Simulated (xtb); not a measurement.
xtb input:

```bash
xtb mol.xyz --gfn 1 --opt tight --chrg 0 --uhf 0
```
mol.xyz:
```
3

Na    -0.00000000    -0.00000000    -0.91722285
O      0.00000000     0.00000000     1.01503037
H      0.00000000     0.00000000     1.96920848
```

**Question.** Predict the final energy.

**Answer.** -5.52342 Eh (GFN1-xTB).
